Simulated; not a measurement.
Results of a calculation; reference values are marked as such.
Ionisation of Pa3+, [Rn] 5f2, to Pa4+, [Rn] 5f1, under several functionals. Scalar-relativistic Kohn-Sham, spin-unpolarised, spherical densities, point nucleus; a radial shooting solver on a logarithmic mesh with Libxc functionals.

functional,E(Pa3+) (hartree),Exc (hartree),IE (eV),-e(HOMO) (eV),<r> HOMO (bohr),IE error (eV)
B86b exchange with PBE correlation,-27206.2888,-463.7888,31.055,24.279,1.487,+0.155
XLYP,-27207.1342,-464.5952,30.850,24.098,1.495,-0.050
SOGGA,-27197.1729,-454.7296,30.988,24.208,1.485,+0.088
"LDA (Slater exchange, VWN5 correlation)",-27190.9374,-448.5660,31.303,24.519,1.485,+0.403
OLYP,-27213.4786,-471.2793,31.284,24.458,1.478,+0.384
exchange-only LDA,-27181.3815,-438.9332,29.647,22.927,1.500,-1.253
PBE,-27204.5792,-462.0903,31.042,24.268,1.487,+0.142

NIST Atomic Spectra Database: 30.9 eV (semi-empirical). Closest: XLYP. The Delta-SCF values span 1.66 eV, the total energies 32.10 hartree. The highest occupied level is 5f. Spin polarisation and multiplet splitting are left out, so open shells lie too high by an amount that depends on their filling. Spin-orbit splitting is averaged out at the scalar-relativistic level.

Beside tabulated values, note that spin-unpolarised runs miss the spin-polarisation part of the exchange energy of open shells, and scalar-relativistic runs lack spin-orbit coupling.

Time and hardware: 14 timed runs behind this took 0.17 to 0.19 s of wall time each (median 0.18 s), on one thread (processor not recorded).
